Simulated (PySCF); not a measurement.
Molecule: Ethyl bromide (CCBr, C2H5Br).

Atoms are numbered as in `[CH3:1][CH2:2][Br:3]` (H(Xn): hydrogen on atom n).

Geometry PBE0-D3(BJ)/def2-SVP throughout; GIAO in PySCF 2.14.0 with density-fitted response routines, gas phase, one conformer, non-relativistic; equivalent atoms averaged; basis pcSseg-2.

(1) How do the absolute shieldings σ depend on the functional? (ppm; last column core-seconds on shared hosts with different chips, so compare them loosely; the GGAs took longer than the global hybrids here, which isn't the general rule, and the cause wasn't traced)

(2) Which nucleus moves most, in ppm?

Answers

(1) 
```csv
functional,kind,C2,C1,Br3,H(C2),H(C1),core-s
HF,Hartree–Fock,155.5,169.8,2470.7,28.44,30.19,6.8
LDA,LDA,138.1,158.7,2180.5,27.21,29.34,14
PBE,GGA,137.4,156.6,2203.1,27.67,29.72,16
BLYP,GGA,131.6,151.2,2156.0,27.85,29.87,17
BP86,GGA,136.8,156.2,2203.0,27.74,29.77,16
OPBE,GGA,142.7,162.4,2262.5,27.72,29.77,16
KT2,GGA,141.5,158.9,2246.2,27.62,29.69,20
KT3,GGA,139.6,157.9,2239.8,27.82,29.87,16
B97-D,GGA,135.4,155.7,2194.5,27.86,29.90,16
B3LYP,global hybrid,137.5,156.1,2230.5,27.95,29.90,12
PBE0,global hybrid,144.1,162.0,2290.5,27.85,29.80,12
mPW1PW91,global hybrid,143.1,161.3,2286.4,27.90,29.85,12
WP04,global hybrid,127.4,148.7,2173.1,28.32,30.17,14
B97-2,global hybrid,142.5,161.0,2277.0,27.95,29.90,13
BHandHLYP,global hybrid,144.8,161.8,2326.2,28.10,29.97,14
CAM-B3LYP,range-separated hybrid,143.6,160.3,2260.8,28.00,29.87,19
wB97X-D,range-separated hybrid,146.2,162.3,2287.5,28.09,29.93,18
LC-wPBE,range-separated hybrid,153.1,167.6,2319.0,28.17,29.92,26
```

(2) Br3 (bromine bonded to C): from 2156.0 ppm with BLYP to 2470.7 ppm with HF. The smallest spread is 0.86 ppm, at H(C1). Proton shifts span only some 12 ppm, so a few tenths of a ppm matter as much there as several ppm in carbon.

Relativistic effects, spin–orbit coupling among them, are left out; they matter for Br and for the light atoms bonded to it.

Hardware for the timed runs behind this: one thread of Arm Neoverse V1 or Arm Neoverse V2. The machines were shared with other jobs.
